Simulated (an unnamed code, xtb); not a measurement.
# Relative energy of two isomers of C6H4ClN

We compare I, `N#CC1=C(Cl)C=CC1`, a singlet, with II, `N#CC1=CC=C(Cl)C1`, a singlet. Both are isolated molecules in the gas phase, relaxed with B3LYP-D3(BJ)/def2-SVP.

I (Å):

```xyz
12

C    -0.2476    0.3338    1.8020
C    -0.3444   -0.0079    0.4320
C     0.6707   -0.0696   -0.4805
C     0.1549   -0.4610   -1.7904
C    -1.1810   -0.6416   -1.6871
C    -1.6261   -0.3744   -0.2788
Cl    2.3313    0.2565   -0.1826
N    -0.1993    0.6108    2.9305
H     0.7790   -0.5762   -2.6757
H    -1.8581   -0.9367   -2.4888
H    -2.1080   -1.2580    0.1784
H    -2.3695    0.4422   -0.2267
```

II (Å):

```xyz
12

C    -0.5943   -0.5961    1.9014
C    -0.4101   -0.3668    0.5141
C     0.7738   -0.2130   -0.1474
C     0.5258    0.0038   -1.5660
C    -0.8150   -0.0182   -1.7691
C    -1.5447   -0.2540   -0.4791
Cl   -1.6445    0.1868   -3.2619
N    -0.7707   -0.7847    3.0356
H     1.7616   -0.2464    0.3128
H     1.2892    0.1565   -2.3271
H    -2.1593   -1.1704   -0.5183
H    -2.2302    0.5774   -0.2388
```

Runs give these differences E(II) − E(I): GFN2-xTB −0.56 kcal/mol; HF/STO-3G −0.78 kcal/mol (at GFN2-xTB geometries); r2SCAN-D4/def2-SVP −0.49 kcal/mol (at GFN2-xTB geometries).

Problem. Estimate E(II) − E(I) at the level CCSD(T)/def2-SVP + ΔMP2/def2-TZVPP.

Solution. Too close to call at this level: CCSD(T)/def2-SVP + ΔMP2/def2-TZVPP gives E(II) − E(I) = −0.13 kcal/mol.

The same difference at several levels:

```tsv
level	geometry	E(II) − E(I) (kcal/mol)	departure from the last row (kcal/mol)	job, with rough time for the two
GFN2-xTB	GFN2-xTB	−0.56	−0.44	optimisation
HF/STO-3G	GFN2-xTB	−0.78	−0.66	single point, 0.4 s
r2SCAN-D4/def2-SVP	GFN2-xTB	−0.49	−0.37	single point, 4 s
B3LYP-D3(BJ)/def2-SVP	B3LYP-D3(BJ)/def2-SVP	−0.37	−0.24	optimisation, 34 s
HF/def2-SVP	B3LYP-D3(BJ)/def2-SVP	−0.77	−0.65	part of the CCSD(T) run
MP2/def2-SVP	B3LYP-D3(BJ)/def2-SVP	−0.05	+0.08	part of the CCSD(T) run
CCSD(T)/def2-SVP	B3LYP-D3(BJ)/def2-SVP	−0.29	−0.16	single point
CCSD(T)/def2-SVP + ΔMP2/def2-TZVPP	B3LYP-D3(BJ)/def2-SVP	−0.13		single point, 81 s
```

As drawn, both hold the same kinds of bond in the same numbers.

The largest departure from CCSD(T)/def2-SVP + ΔMP2/def2-TZVPP is that of HF/STO-3G, 0.66 kcal/mol. The last row adds to CCSD(T) the change of the MP2 difference between the two basis sets, here +0.16 kcal/mol.

With thermal terms from frequencies at re-optimised GFN2-xTB minima (ideal gas, soft modes damped towards free rotors, one conformer each, 298.15 K, 1 atm): the zero-point term adds +0.03 kcal/mol; ΔH is −0.09 and ΔG −0.10 kcal/mol.

The correlated steps freeze 12 core orbitals. Run with the unnamed code, xtb 6.7.1; the last row on 4 threads of Arm Neoverse V1 on a shared host.

Wall time of the runs with 12 atoms in the input: unnamed code (10 runs), 0.2 to 26 s each. They ran on 4 threads of Arm Neoverse V1. Each time covers all that its run computed. The machines were shared with other jobs. The unnamed code was a development build.
